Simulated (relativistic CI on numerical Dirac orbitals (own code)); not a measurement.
Method of calculation: Dirac-Coulomb-Breit CI, KLI orbitals optimised for each configuration, model QED, unscaled Slater integrals (own radial code, finite nucleus).

Configuration list (outside the closed core 1s2): 2s², 2s2p, 2p², 2p3s, 2p3p, 2s3s, 2s3p, 2s3d, 2s4s, 2s4p, 2s4d, 2s4f, 2s5s, 2s5p, 3s², 2s5d, 2s5f, 2s5g, 3s3p, 3p². Levels of other configurations are missing.

At this charge energies of transitions that change n are usually good to better than 1 %, and those within a shell (Δn = 0) to a few per cent.

Outline of the computed level scheme of No XCIX. Lowest level of each configuration: 2s² ¹S0 at 0.0 eV; 2s2p ³P°0 at 310.4 eV; 2p² ³P0 at 848.2 eV; 2s3s ³S1 at 24296.7 eV; 2s3p ³P°1 at 24429.0 eV; 2p3s ³P°0 at 24665.8 eV; 2p3p ³D1 at 24736.8 eV; 2s3d ³D1 at 26542.4 eV; 2s4s ³S1 at 32442.7 eV.

Some strong electric-dipole decays among the lowest 33 levels: 2s3d ³D2 → 2s2p ³P°1 (6.8e+15 s⁻¹); 2s3d ³D3 → 2s2p ³P°2 (6.2e+15 s⁻¹); 2s3d ¹D2 → 2s2p ¹P°1 (5.6e+15 s⁻¹); 2s3d ³D1 → 2s2p ³P°0 (4.4e+15 s⁻¹); 2p3p ³P0 → 2s2p ³P°1 (3.7e+15 s⁻¹); 2p3p ³P1 → 2s2p ³P°2 (3.0e+15 s⁻¹); 2p3p ³D1 → 2s2p ³P°1 (2.4e+15 s⁻¹); 2s3p ³P°1 → 2s² ¹S0 (2.3e+15 s⁻¹).

LS names give the leading component of a level, which can be under half, so a name can repeat, a term be missing and a line seem to break the LS rules.

Time and hardware: the run behind this took 1.8 s of wall time on one thread (processor not recorded).
